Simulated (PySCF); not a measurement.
# C4H8NOSi2: g tensor and hyperfine couplings

C4H8NOSi2 (doublet state).
Geometry (GFN2-xTB, Å), atoms numbered from 1 in this order:
```
atom  x, y, z in Å
O1     3.060   -1.044    3.482
C2     3.297   -0.825    2.317
C3     2.371   -0.916    1.243
C4     1.599   -1.014    0.313
Si5    0.350   -0.985   -1.063
N6    -0.662    0.407   -1.009
C7    -1.647    0.673    0.025
Si8   -3.140    1.494   -0.815
H9     4.309   -0.515    1.979
H10   -0.528   -2.145   -0.901
H11    1.056   -0.890   -2.339
H12   -0.316    1.258   -1.424
H13   -1.920   -0.278    0.481
H14   -1.225    1.297    0.822
H15   -2.840    2.838   -1.300
H16   -3.771    0.654   -1.822
```

The hyperfine couplings belong to this conformer and change with its torsions.

The species is `O=CC#C[SiH2]NC[SiH2]` [radical].

Computed with PySCF, UKS B3LYP, pcH-1 on C H N O Si, non-relativistic, mean-field spin-orbit, GIAO. Isolated species at its GFN2-xTB geometry (one conformer only). A GFN2-xTB geometry isn't a minimum of the functional, and hyperfine couplings can be far from their values at a DFT geometry, by a factor of two or more for some ions and for spin on atoms past the first row. Stability of the SCF solution: not tested.

```
g1, g2, g3                      : 2.00216, 2.00275, 2.00430
g_iso                           : 2.00307
Form of g                       : rhombic: the two nearest values differ by 27 % of g3 − g1
⟨S²⟩                            : 0.7519 (exact 0.7500)
HOMO–LUMO gap, α and β orbitals : 2.95, 4.24 eV
Total energy                    : -866.13211 Eh
```

Hyperfine couplings atom by atom, in MHz; T1 to T3 are the principal values of the dipolar part; ρ(0) is the spin density at the nucleus:

```json
{"atom": "O1", "isotope": "17O", "a_iso": "-0.2", "of which spin–orbit": "0.0", "T1": "-1.0", "T2": "0.5", "T3": "0.5", "Mulliken spin population": "0.00", "ρ(0) (bohr⁻³)": "0.0004"}
{"atom": "C2", "isotope": "13C", "a_iso": "-0.3", "of which spin–orbit": "0.0", "T1": "-0.1", "T2": "0.0", "T3": "0.1", "Mulliken spin population": "0.00", "ρ(0) (bohr⁻³)": "-0.0003"}
{"atom": "C3", "isotope": "13C", "a_iso": "0.8", "of which spin–orbit": "0.0", "T1": "-0.5", "T2": "-0.4", "T3": "0.9", "Mulliken spin population": "0.01", "ρ(0) (bohr⁻³)": "0.0007"}
{"atom": "C4", "isotope": "13C", "a_iso": "3.3", "of which spin–orbit": "0.0", "T1": "-0.5", "T2": "-0.1", "T3": "0.6", "Mulliken spin population": "0.00", "ρ(0) (bohr⁻³)": "0.0029"}
{"atom": "Si5", "isotope": "29Si", "a_iso": "-15.6", "of which spin–orbit": "0.0", "T1": "-4.1", "T2": "1.9", "T3": "2.2", "Mulliken spin population": "0.01", "ρ(0) (bohr⁻³)": "0.0176"}
{"atom": "N6", "isotope": "14N", "a_iso": "28.6", "of which spin–orbit": "0.0", "T1": "-2.1", "T2": "-2.0", "T3": "4.1", "Mulliken spin population": "0.03", "ρ(0) (bohr⁻³)": "0.0886"}
{"atom": "C7", "isotope": "13C", "a_iso": "32.2", "of which spin–orbit": "0.0", "T1": "-2.9", "T2": "-2.6", "T3": "5.5", "Mulliken spin population": "0.00", "ρ(0) (bohr⁻³)": "0.0286"}
{"atom": "Si8", "isotope": "29Si", "a_iso": "-346.3", "of which spin–orbit": "1.0", "T1": "-179.0", "T2": "89.2", "T3": "89.9", "Mulliken spin population": "0.97", "ρ(0) (bohr⁻³)": "0.3908"}
{"atom": "H9", "isotope": "1H", "a_iso": "-0.1", "of which spin–orbit": "0.0", "T1": "-0.2", "T2": "-0.2", "T3": "0.3", "Mulliken spin population": "0.00", "ρ(0) (bohr⁻³)": "0.0000"}
{"atom": "H10", "isotope": "1H", "a_iso": "-0.5", "of which spin–orbit": "0.0", "T1": "-0.9", "T2": "-0.6", "T3": "1.5", "Mulliken spin population": "0.00", "ρ(0) (bohr⁻³)": "-0.0001"}
{"atom": "H11", "isotope": "1H", "a_iso": "0.3", "of which spin–orbit": "0.0", "T1": "-0.7", "T2": "-0.6", "T3": "1.3", "Mulliken spin population": "0.00", "ρ(0) (bohr⁻³)": "0.0001"}
{"atom": "H12", "isotope": "1H", "a_iso": "-2.5", "of which spin–orbit": "0.0", "T1": "-4.9", "T2": "-1.2", "T3": "6.1", "Mulliken spin population": "0.00", "ρ(0) (bohr⁻³)": "-0.0006"}
{"atom": "H13", "isotope": "1H", "a_iso": "0.8", "of which spin–orbit": "0.0", "T1": "-4.3", "T2": "-2.0", "T3": "6.4", "Mulliken spin population": "0.00", "ρ(0) (bohr⁻³)": "0.0002"}
{"atom": "H14", "isotope": "1H", "a_iso": "-3.0", "of which spin–orbit": "0.0", "T1": "-4.0", "T2": "-1.9", "T3": "5.9", "Mulliken spin population": "0.00", "ρ(0) (bohr⁻³)": "-0.0007"}
{"atom": "H15", "isotope": "1H", "a_iso": "12.9", "of which spin–orbit": "0.0", "T1": "-10.5", "T2": "1.4", "T3": "9.1", "Mulliken spin population": "-0.01", "ρ(0) (bohr⁻³)": "0.0029"}
{"atom": "H16", "isotope": "1H", "a_iso": "22.5", "of which spin–orbit": "0.0", "T1": "-10.3", "T2": "1.7", "T3": "8.6", "Mulliken spin population": "-0.01", "ρ(0) (bohr⁻³)": "0.0050"}
```

The largest Mulliken spin population is on Si8 (+0.97). The angles at Si8 add up to 338.9°, so it is pyramidal.

Axes: g3 points within 15° of the C7–Si8 bond.

Under fast tumbling the dipolar parts average out, and these isotropic splittings remain: 1 × 14N (N6, I = 1, 3 lines) with 1.02 mT, 2 × 1H (H15/H16, I = 1/2, 3 lines) with 0.63 mT, 1 × 1H (H12, I = 1/2, 2 lines) with 0.09 mT and 2 × 1H (H13/H14, I = 1/2, 3 lines) with 0.04 mT.

Means are taken over nuclei equivalent by connectivity, which assumes that they swap fast. The 1H value of +17.7 MHz is a mean of couplings from 12.9 to 22.5 MHz in this one geometry, not an average over conformers.

The 29Si coupling of Si8 (-346.3 MHz) shows only in satellite lines or after enrichment, since that isotope makes up about 4.7 % of natural silicon.

The 13C coupling of C7 (32.2 MHz) shows only in satellite lines or after enrichment, since that isotope makes up about 1.07 % of natural carbon.

The run took 2.2 min wall (grids of density and orbitals included) on one thread, Arm Neoverse V2 (aarch64), no GPU, shared host with 96 logical CPUs at a one-minute load of 56, and the process peaked at 0.97 GiB of memory.
